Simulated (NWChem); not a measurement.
# InAsH4F2; SMILES of its parts [AsH3].[F][InH][F]

```xyz
8

In    -0.0683    -1.0094     0.2744
H     -0.2851    -1.6356     1.8406
F      1.4848    -1.3949    -0.8646
F     -1.5603    -0.4423    -0.9052
As     0.1261     1.8199     0.0361
H     -1.1535     2.5565     0.3415
H      0.2098     2.1469    -1.4309
H      1.0929     2.8693     0.5424
```
Atoms are numbered in this order, from 1.

Computed with NWChem. Coordinates come from a PBE0/def2-SVP (def2 core potentials past Kr) optimisation. No frequency run checked for a minimum.

Problem. Predict the results for Hartree-Fock/STO-3G, non-relativistic. Quantities: highest occupied level (eV); orbital gap (eV); dipole (D).

Solution. 
```yaml
highest occupied level (eV): -7.37
orbital gap (eV): 16.00
dipole (D): 4.66
```
